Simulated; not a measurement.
Reactions of CH7NSSi, SMILES `CS[SiH2]N`.

Gas-phase electronic energies from the program, PBE0-D4/def2-TZVP geometries. CCSD(T)/CBS is the MP2 limit (def2-TZVPP, def2-QZVPP) plus CCSD(T) − MP2 in def2-TZVPP, frozen cores. This one scheme is used for every species, atoms too. For atomizations the MP2-based limit and the directly extrapolated one differ by several kJ/mol either way, and by 10 to 25 for some Ge, Se and Sn compounds, so smaller differences from it don't rank the levels. DFT in def2-TZVPP. No spin–orbit coupling; open shells (•) take unrestricted orbitals. Spin–orbit coupling would lower the free atoms: a little for C, S, Si. Bonds to Ge, Se are less sure, by a few kJ/mol each and by 10 to 20 or more in all where they break to atoms, as the def2 sets lack core-valence functions. Scalar relativity is left out up to krypton. Each species was taken in one conformer, which may not be the lowest.

| reaction | ωB97X-V (eV) | HF/CBS(def2) (eV) | CCSD(T)/CBS(def2) (eV) |
| --- | --- | --- | --- |
| `CS[SiH2]N` → NH₃ + `CS[SiH]` | 2.32 | 2.23 | 2.18 |
| `CS[SiH2]N` → C• + 7 H• + N• + S• + Si• | 39.07 | 28.14 | 38.88 |
| `CS[SiH2]N` + CH₃OH → `CO[SiH2]N` + CH₃SH | -0.46 | -0.63 | -0.44 |
| `CS[SiH2]N` + `NC[NH][AlH2]` → `NCN[SiH2]N` + `C[S][AlH2]` | -0.10 | -0.19 | -0.11 |
| `CS[SiH2]N` → `C[SiH](N)S` | -0.60 | -0.60 | -0.62 |
| `CS[SiH2]N` + `N[SiH3]` → `CS[SiH2][SiH2]N` + NH₃ | 0.56 | 0.85 | 0.56 |
| `CS[SiH2]N` + H₂Se → `CS[SiH2][SeH]` + NH₃ | -0.08 | 0.04 | -0.14 |
| `CS[SiH2]N` + `S[SiH2][SiH2][GeH3]` → `CS[SiH2][SiH2]S` + `N[SiH2][GeH3]` | 0.21 | 0.30 | 0.21 |
| `CS[SiH2]N` + `[SiH3][SiH2]S` → `CS[SiH3]` + `N[SiH]([SiH3])S` | 0.06 | 0.06 | 0.06 |
| `CS[SiH2]N` + `OBF` → `N[SiH2]OBF` + CH₃SH | -0.42 | -0.67 | -0.41 |

Largest T1 diagnostic: 0.016, for `CS[SiH]`.

Wall-clock times of runs on species here (3 to 14 atoms): PBE0-D4/def2-TZVPP single point (22 runs), 0.35 to 10 s each on 2 to 4 threads, plus one NVIDIA H100 GPU for one of the runs; PBE0-D4/def2-TZVP vibrational analysis (14 runs), 4.5 s to 3.2 min each on 2 to 4 threads. They ran on various AMD EPYC, Arm Neoverse and Intel Xeon processors (where recorded). Some hosts and some GPUs were shared, so the times are rough. The program was a development build.
